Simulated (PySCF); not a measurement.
Zero-point energy (kcal/mol) of eight silicon and germanium compounds: PBE-D3(BJ) beside TPSSh-D3(BJ), computed with PySCF for isolated molecules in the bases named; differences from unrounded values. The eight are the first of their class met in an unordered collection, after screening for sound electronic states; none was chosen by its value. Each level has its own optimised geometry.

```json
[
 {"molecule": "C3H7NSi, SMILES [SiH3]N1C=CC1", "basis": "def2-SVP", "TPSSh-D3(BJ)": "56.56", "PBE-D3(BJ)": "54.71", "difference": "-1.85"},
 {"molecule": "germylmethylgermane (CH8Ge2), SMILES [GeH3][CH2][GeH3]", "basis": "def2-SVP", "TPSSh-D3(BJ)": "46.02", "PBE-D3(BJ)": "44.57", "difference": "-1.45"},
 {"molecule": "CH₇NOSi₃, SMILES C1([SiH2][Si@H](N=1)O)[SiH3]", "basis": "def2-SVP", "TPSSh-D3(BJ)": "47.12", "PBE-D3(BJ)": "45.27", "difference": "-1.85"},
 {"molecule": "H7NO2Si2, SMILES N[Si](O)(O)[SiH3]", "basis": "def2-SVP", "TPSSh-D3(BJ)": "50.01", "PBE-D3(BJ)": "48.58", "difference": "-1.42"},
 {"molecule": "C3H6N2Si, SMILES C(/CC#N)=N\\[SiH3]", "basis": "def2-SVP", "TPSSh-D3(BJ)": "51.76", "PBE-D3(BJ)": "50.03", "difference": "-1.72"},
 {"molecule": "C₂H₄FNSi, SMILES F[C@@H]1N=C[SiH2]1", "basis": "def2-SVP", "TPSSh-D3(BJ)": "35.65", "PBE-D3(BJ)": "34.38", "difference": "-1.27"},
 {"molecule": "C2H10O2Si2, SMILES CO[Si@@](C)(O)[SiH3]", "basis": "def2-SVP", "TPSSh-D3(BJ)": "74.14", "PBE-D3(BJ)": "71.84", "difference": "-2.31"},
 {"molecule": "C4H12Si2, SMILES C1CC[SiH2][SiH2]C1", "basis": "def2-SVP", "TPSSh-D3(BJ)": "91.86", "PBE-D3(BJ)": "89.19", "difference": "-2.66"}
]
```

PBE-D3(BJ) lies below TPSSh-D3(BJ) in 8 and above it in 0 of the eight; the mean signed difference is -1.82 and the largest -2.66 kcal/mol.
